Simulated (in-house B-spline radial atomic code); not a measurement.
Settings and results of a run for At7+. Method: Dirac-Kohn-Sham CAM-B3LYP, spherical fractional occupations, Fermi nucleus of rms radius 5.53912 fm. Calculated with a radial B-spline atomic code at the basis-set limit.

Command:
```bash
python run_scf.py task.json out
```
Settings (nuclear radius in fm, mass in u):
```
Z                85
configuration    [Xe] 4f14 5d10
hamiltonian      dirac
method           camb3lyp
spin_polarised   False
nucleus          fermi
rms_radius       5.53912
atomic_mass      209.98715
speed_of_light   137.035999084
```

Output (hartree, bohr):
```
 radial grid: 66 intervals, B-splines of order 8, outer radius 18.8312 bohr

 iter        energy (Eh)    residual
    1      -22899.399265    1.06e+00
    2      -22906.533592    3.52e-01
    3      -22908.650806    8.63e-02
    4      -22908.748589    2.90e-02
    5      -22908.760389    9.44e-03
    6      -22908.761702    6.45e-04
    7      -22908.761706    4.01e-04
    8      -22908.761709    8.35e-06
    9      -22908.761709    9.39e-07
   10      -22908.761709    1.76e-08

 total energy                    -22908.76171
 kinetic                           27005.5531
 electron-nucleus                 -58002.9799
 Hartree                            8502.0297
 exact exchange                      -83.2598
 exchange-correlation               -330.1048

 first-order corrections (not in the total)
   Gaunt                            31.5395
   retardation                      -3.3428
   frequency dependence             -0.6692
   self-energy                      24.2973
   Uehling                          -5.4099
   Wichmann-Kroll                    0.2611
   recoil                            0.0352

 orbital      occ     eigenvalue          <r>       <r^2>       <1/r>     <1/r^3>       r_max    small
 1s1/2      2.000     -3524.4188    0.0152905 0.000325362     107.143           -    0.009302  1.06e-01
 2s1/2      2.000      -642.2814    0.0635861  0.00485475     26.6719           -     0.05456  2.46e-02
 2p1/2      2.000      -617.8751    0.0519694   0.0033962      26.628           -     0.03965  2.47e-02
 2p3/2      4.000      -522.2841    0.0612599  0.00457153     20.8014     26569.7     0.04771  2.15e-02
 3s1/2      2.000      -159.6901     0.165273   0.0314012     9.76894           -      0.1535  8.35e-03
 3p1/2      2.000      -148.5816     0.155929   0.0284346     9.68016           -      0.1428  8.30e-03
 3p3/2      4.000      -126.9838     0.172787   0.0346885       8.152     6374.28      0.1589  7.36e-03
 3d3/2      4.000      -108.8288     0.149782   0.0263324     8.05005     1122.63      0.1231  7.25e-03
 3d5/2      6.000      -104.2938     0.154857   0.0280185     7.71851     901.422      0.1275  7.00e-03
 4s1/2      2.000       -40.3834     0.363093    0.148944     4.16098           -       0.344  2.92e-03
 4p1/2      2.000       -35.4916     0.363222    0.150243      4.0525           -      0.3409  2.82e-03
 4p3/2      4.000       -30.0807     0.397945    0.179953     3.52868     1605.23      0.3731  2.47e-03
 4d3/2      4.000       -22.1229     0.399655    0.184345     3.33716     259.288      0.3631  2.26e-03
 4d5/2      6.000       -21.1117     0.410603    0.194352     3.22109     203.186      0.3728  2.17e-03
 5s1/2      2.000       -10.2431     0.789105    0.696576     1.76761           -      0.7372  8.32e-04
 5p1/2      2.000        -8.4724     0.832621    0.779146     1.65352           -      0.7672  7.47e-04
 5p3/2      4.000        -7.3552     0.913882    0.937839     1.46609     325.154      0.8402  6.36e-04
 4f5/2      6.000       -10.7269     0.414241    0.203587     2.90809     46.5765      0.3254  1.82e-03
 4f7/2      8.000       -10.4865     0.420078    0.209254     2.86416     43.9925      0.3298  1.78e-03
 5d3/2      4.000        -4.7702      1.06569      1.2902     1.23114     40.2051      0.9415  4.67e-04
 5d5/2      6.000        -4.6159      1.09619      1.3644     1.19088     31.0715      0.9681  4.43e-04

 Slater integrals (Eh)
   F0(5p1/2,5p1/2)               1.078489
   F0(5p1/2,5p3/2)               1.025977
   G2(5p1/2,5p3/2)               0.534652
   F0(5p1/2,5d3/2)               0.935892
   G1(5p1/2,5d3/2)               0.564931
   F0(5p1/2,5d5/2)               0.918254
   G3(5p1/2,5d5/2)               0.335351
   F0(5p3/2,5p3/2)               0.982677
   F2(5p3/2,5p3/2)               0.531699
   F0(5p3/2,5d3/2)               0.904377
   F2(5p3/2,5d3/2)               0.475715
   G1(5p3/2,5d3/2)               0.598911
   G3(5p3/2,5d3/2)               0.376344
   F0(5p3/2,5d5/2)               0.888944
   F2(5p3/2,5d5/2)               0.463755
   G1(5p3/2,5d5/2)               0.577194
   G3(5p3/2,5d5/2)               0.362563
   F0(5d3/2,5d3/2)               0.844047
   F2(5d3/2,5d3/2)               0.448619
   F0(5d3/2,5d5/2)               0.831981
   F2(5d3/2,5d5/2)               0.442085
   G2(5d3/2,5d5/2)               0.441208
   G4(5d3/2,5d5/2)               0.298814
   F0(5d5/2,5d5/2)               0.820564
   (list cut)
```

Run time, properties included: 13 s on 1 thread of Arm Neoverse N1, on a shared host.

For the Dirac Hamiltonian the kinetic term is c α·p + (β - 1)c².
